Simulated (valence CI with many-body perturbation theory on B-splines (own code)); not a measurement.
**Fr⁸²⁺: calculated level list**

Computed by valence CI with perturbative core correlation (CI+MBPT): three valence electrons over a frozen Dirac-Fock core [He], radial functions for each j: 11 s, 11 p, 10 d, 8 f, 5 g, 2 h, with the one-electron correlation potential Σ1 (screened to all orders), the two-electron term Σ2, the three-electron term Σ3, Breit, model QED; selected single and double excitations, second order for the rest, scaled by the run's own slope (own B-spline code, finite nucleus).

The last digits are not significant, and no measured levels were compared; by estimate large intervals hold to a few tenths of a per cent, small ones and those within an open d or f shell to about a per cent.

Levels 181 to 217 of 217, with energies above the lowest level, (2s^2 2p1/2) J=1/2. "Leading %" is the weight of the configuration and term that name the level; weights of strongly mixed levels are sums over their largest components and can fall short. In the jj column 3d3/2^4 stands for four electrons in 3d with j = 3/2. Lifetimes count E1, E2, E3, M1 and M2 decay at the calculated energies, and are blank where another channel may lead or the interval is too uncertain; long ones can be off by a factor of two.

| No. | Configuration | Term | J | E (eV) | Leading % | Lifetime | Leading jj | Second component |
| --- | --- | --- | --- | --- | --- | --- | --- | --- |
| 181 | 2s 2p 5d | 4F° | 3/2 | 23955 | 53 | 1.95 fs | 2s 2p1/2 5d3/2 (100 %) | 16 % 2s 2p 5d 2D° |
| 182 | 2s 2p 5p | 2D | 5/2 | 23982 | 43 | 9.62 fs | 2s 2p1/2 5p3/2 (100 %) | 40 % 2s 2p 5p 4D |
| 183 | 2s 2p 5p | 2P | 1/2 | 23983 | 45 | 2.53 fs | 2s 2p1/2 5p3/2 (100 %) | 21 % 2s 2p 5p 2S |
| 184 | 2s 2p 5p | 2D | 3/2 | 23983 | 37 | 3.45 fs | 2s 2p1/2 5p3/2 (100 %) | 26 % 2s 2p 5p 2P |
| 185 | 2s 2p 5d | 4F° | 5/2 | 23993 | 40 | 3.22 fs | 2s 2p1/2 5d3/2 (99 %) | 36 % 2s 2p 5d 2F° |
| 186 | 2s 2p 5d | 2D° | 3/2 | 23996 | 27 | 1.25 fs | 2s 2p1/2 5d3/2 (100 %) | 22 % 2s 2p 5d 4F° |
| 187 | 2s 2p 5d | 4D° | 1/2 | 23996 | 52 | 955 as | 2s 2p1/2 5d3/2 (100 %) | 43 % 2s 2p 5d 2P° |
| 188 | 2p2 3d | 2D | 5/2 | 24002 | 67 | 414 as | 2p3/2^2 3d5/2 (100 %) | 11 % 2p2 3d 2F |
| 189 | 2s 2p 5d | 2F° | 5/2 | 24008 | 26 | 1.41 fs | 2s 2p1/2 5d5/2 (99 %) | 25 % 2s 2p 5d 4D° |
| 190 | 2s 2p 5f | 4G | 5/2 | 24013 | 44 | 2.72 fs | 2s 2p1/2 5f5/2 (100 %) | 19 % 2s 2p 5f 4F |
| 191 | 2s 2p 5f | 4F | 7/2 | 24037 | 26 | 2.82 fs | 2s 2p1/2 5f7/2 (100 %) | 24 % 2s 2p 5f 4D |
| 192 | 2s 2p 5g | 4H° | 7/2 | 24038 | 41 | 4.77 fs | 2s 2p1/2 5g7/2 (100 %) | 20 % 2s 2p 5g 4G° |
| 193 | 2s 2p 5d | 2F° | 7/2 | 24046 | 43 | 1.41 fs | 2s 2p1/2 5d5/2 (100 %) | 34 % 2s 2p 5d 4F° |
| 194 | 2s 2p 5d | 2F° | 5/2 | 24047 | 34 | 1.41 fs | 2s 2p1/2 5d5/2 (100 %) | 29 % 2s 2p 5d 2D° |
| 195 | 2s 2p 5d | 2P° | 3/2 | 24048 | 39 | 1.41 fs | 2s 2p1/2 5d5/2 (100 %) | 30 % 2s 2p 5d 2D° |
| 196 | 2s 2p 5f | 2G | 7/2 | 24052 | 41 | 2.75 fs | 2s 2p1/2 5f5/2 (100 %) | 31 % 2s 2p 5f 4G |
| 197 | 2s 2p 5g | 4F° | 9/2 | 24052 | 26 | 4.87 fs | 2s 2p1/2 5g9/2 (100 %) | 24 % 2s 2p 5g 4G° |
| 198 | 2s 2p 5f | 4G | 5/2 | 24052 | 31 | 2.70 fs | 2s 2p1/2 5f5/2 (100 %) | 30 % 2s 2p 5f 2F |
| 199 | 2s 2p 5f | 4F | 3/2 | 24053 | 46 | 2.67 fs | 2s 2p1/2 5f5/2 (100 %) | 43 % 2s 2p 5f 2D |
| 200 | 2s 2p 5f | 2G | 9/2 | 24076 | 43 | 2.82 fs | 2s 2p1/2 5f7/2 (100 %) | 32 % 2s 2p 5f 4G |
| 201 | 2s 2p 5f | 4D | 7/2 | 24076 | 31 | 2.82 fs | 2s 2p1/2 5f7/2 (100 %) | 30 % 2s 2p 5f 2F |
| 202 | 2s 2p 5f | 2D | 5/2 | 24077 | 41 | 2.82 fs | 2s 2p1/2 5f7/2 (100 %) | 27 % 2s 2p 5f 2F |
| 203 | 2s 2p 5g | 2H° | 9/2 | 24077 | 42 | 4.78 fs | 2s 2p1/2 5g7/2 (100 %) | 30 % 2s 2p 5g 4H° |
| 204 | 2s 2p 5g | 4H° | 7/2 | 24077 | 33 | 4.77 fs | 2s 2p1/2 5g7/2 (100 %) | 30 % 2s 2p 5g 2G° |
| 205 | 2s 2p 5g | 4G° | 5/2 | 24077 | 43 | 4.76 fs | 2s 2p1/2 5g7/2 (100 %) | 43 % 2s 2p 5g 2F° |
| 206 | 2s 2p 5g | 2H° | 11/2 | 24091 | 43 | 4.88 fs | 2s 2p1/2 5g9/2 (100 %) | 30 % 2s 2p 5g 4H° |
| 207 | 2s 2p 5g | 4F° | 9/2 | 24091 | 33 | 4.87 fs | 2s 2p1/2 5g9/2 (100 %) | 30 % 2s 2p 5g 2G° |
| 208 | 2s 2p 5g | 2F° | 7/2 | 24091 | 42 | 4.86 fs | 2s 2p1/2 5g9/2 (100 %) | 26 % 2s 2p 5g 2G° |
| 209 | 2p2 5s | 4P | 1/2 | 24141 | 44 | 4.13 fs | 2p1/2^2 5s (98 %) | 32 % 2p2 5s 2S |
| 210 | 2p2 5p | 2P° | 1/2 | 24160 | 47 | 2.22 fs | 2p1/2^2 5p1/2 (98 %) | 37 % 2p2 5p 4D° |
| 211 | 2p2 5p | 2P° | 3/2 | 24355 | 36 | 3.18 fs | 2p1/2^2 5p3/2 (98 %) | 19 % 2p2 5p 4D° |
| 212 | 2p2 5d | 2D | 3/2 | 24365 | 44 | 3.20 fs | 2p1/2^2 5d3/2 (98 %) | 31 % 2p2 5d 4F |
| 213 | 2p2 5d | 2D | 5/2 | 24419 | 38 | 1.43 fs | 2p1/2^2 5d5/2 (98 %) | 17 % 2p2 5d 4D |
| 214 | 2p2 5f | 2F° | 5/2 | 24423 | 42 | 2.77 fs | 2p1/2^2 5f5/2 (98 %) | 29 % 2p2 5f 4G° |
| 215 | 2p2 5f | 2F° | 7/2 | 24447 | 38 | 2.83 fs | 2p1/2^2 5f7/2 (98 %) | 17 % 2p2 5f 2G° |
| 216 | 2p2 5g | 2G | 7/2 | 24448 | 42 | 4.76 fs | 2p1/2^2 5g7/2 (98 %) | 27 % 2p2 5g 4H |
| 217 | 2s 2p 4s | 4P° | 5/2 | 24449 | 100 | 2.88 fs | 2s 2p3/2 4s (100 %) |  |

Run time: the run behind this took 94 s on one thread of Arm Neoverse V1. The host was shared, so the time is rough.
